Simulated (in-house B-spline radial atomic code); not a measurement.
Radial electron density of Pa7+, [Xe] 4f14 5d10 6s2 (6p1/2)2 (6p3/2)2. Method: Dirac-Hartree-Fock, average of the jj configuration, Fermi nucleus of rms radius 5.69952 fm. Calculated with a radial B-spline atomic code at the basis-set limit.

Columns: r (bohr), 4πr²n(r) (electrons per bohr), bar.

```
0.000339    4.659 #
0.000422    6.445 ##
0.000524    8.822 ##
0.000651       12 ###
0.000809    16.22 ####
   0.001    21.58 #####
 0.00125    28.86 #######
 0.00155    37.77 #########
 0.00193    48.98 ############
 0.00239    62.06 ################
 0.00297    77.33 ###################
  0.0037    94.12 ########################
 0.00459    110.6 ############################
 0.00571    125.5 ################################
 0.00709      136 ##################################
 0.00881    140.3 ###################################
  0.0109    137.7 ###################################
  0.0136    130.2 #################################
  0.0169    123.7 ###############################
   0.021    125.2 ###############################
  0.0261    138.9 ###################################
  0.0324    160.1 ########################################
  0.0403    174.9 ############################################
    0.05    170.3 ###########################################
  0.0622      151 ######################################
  0.0772    141.5 ####################################
   0.096    155.9 #######################################
   0.119    170.2 ###########################################
   0.148    150.3 ######################################
   0.184    112.5 ############################
   0.229    105.6 ###########################
   0.284    121.2 ##############################
   0.353    108.7 ###########################
   0.439    68.97 #################
   0.545    43.66 ###########
   0.677    36.97 #########
   0.841     28.9 #######
    1.05    17.58 ####
     1.3    10.63 ###
    1.61    6.511 ##
    2.01    2.947 #
    2.49   0.8248 
     3.1    0.115 
    3.85 0.007301 
    4.78 0.0001745 
    5.94 1.205e-06
```

On this grid the curve has 4 maxima, near 0.00881, 0.0403, 0.119, 0.284 bohr.

The 6p1/2 radial function P(r) = rR(r), positive near the nucleus, with its small component Q(r) (sign convention: Q ≈ (P' + κP/r)/2c):

| r (bohr) | P | Q |
| --- | --- | --- |
| 0.00022 | 0.002609 | 0.007393 |
| 0.000339 | 0.003992 | 0.01024 |
| 0.000524 | 0.005949 | 0.01408 |
| 0.000809 | 0.00882 | 0.01916 |
| 0.00125 | 0.01322 | 0.02576 |
| 0.00193 | 0.02015 | 0.034 |
| 0.00297 | 0.03126 | 0.04359 |
| 0.00459 | 0.04943 | 0.05365 |
| 0.00709 | 0.07803 | 0.0615 |
| 0.0109 | 0.1186 | 0.06245 |
| 0.0169 | 0.1654 | 0.05004 |
| 0.0261 | 0.1862 | 0.02072 |
| 0.0403 | 0.1174 | -0.01697 |
| 0.0622 | -0.08139 | -0.03601 |
| 0.096 | -0.2575 | -0.01329 |
| 0.148 | -0.064 | 0.02202 |
| 0.229 | 0.3459 | 0.01265 |
| 0.353 | 0.06743 | -0.01604 |
| 0.545 | -0.5417 | -0.006187 |
| 0.841 | 0.01799 | 0.01113 |
| 1.3 | 0.9321 | 0.005071 |
| 2.01 | 0.6763 | -0.001551 |
| 3.1 | 0.1255 | -0.0006915 |
| 4.78 | 0.003984 | -2.908e-05 |

The run behind this took 1.9 s on one thread (processor not recorded).
